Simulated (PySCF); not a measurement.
Isomers of C9H9N, from PBE0-D3(BJ)/def2-SVP geometry optimisation, gas phase (PySCF 2.14.0). One conformer each, no zero-point energy, no frequencies.

Task: Which isomer lies lowest at this level?
A. `C(#C)C(N(C)C)=C=CC#C`: A = 1954, B = 822.0, C = 626.3 MHz, dipole 1.68 D
B. `[N:1]#[C:2][CH2:3][CH2:4][c:5]1[cH:6][cH:7][cH:8][cH:9][cH:10]1` with C2–C3–C4–C5 65°, C3–C4–C5–C6 -88°: A = 2571, B = 907.2, C = 757.6 MHz, dipole 3.62 D
C. `C=CC#Cn1ccc(C)c1`: A = 4786, B = 542.5, C = 488.8 MHz, dipole 0.09 D

Result: B. That is 3-phenylpropionitrile (`N#CCCc1ccccc1`), 58.1 kcal/mol below the next.

```tsv
SMILES	mapped SMILES	E (Eh)	relative (kcal/mol)	relative (kJ/mol)	dipole (D)
N#CCCc1ccccc1	[N:1]#[C:2][CH2:3][CH2:4][c:5]1[cH:6][cH:7][cH:8][cH:9][cH:10]1	-402.36258	0.0	0.0	3.62
C=CC#Cn1ccc(C)c1	[CH2:1]=[CH:2][C:3]#[C:4][n:5]1[cH:6][cH:7][c:8]([CH3:9])[cH:10]1	-402.27005	58.1	242.9	0.09
C#CC=C=C(C#C)N(C)C	[CH:1]#[C:2][CH:3]=[C:4]=[C:5]([C:6]#[CH:7])[N:8]([CH3:9])[CH3:10]	-402.14240	138.2	578.1	1.68
```

As drawn, the lowest has an aromatic ring and a C≡N group, which the highest lacks; the highest has a C≡C bond, cumulated double bonds and a C=C bond outside aromatic rings, which the lowest lacks.

Timing: 3 timed runs behind this (PBE0-D3(BJ)/def2-SVP geometry optimisation; inputs of 19 atoms) took 76 s to 3.5 min of wall time each, on one thread of Arm Neoverse V2 or Intel Xeon at 2.7 GHz (where recorded). Some hosts were shared with other jobs, which can slow a run.
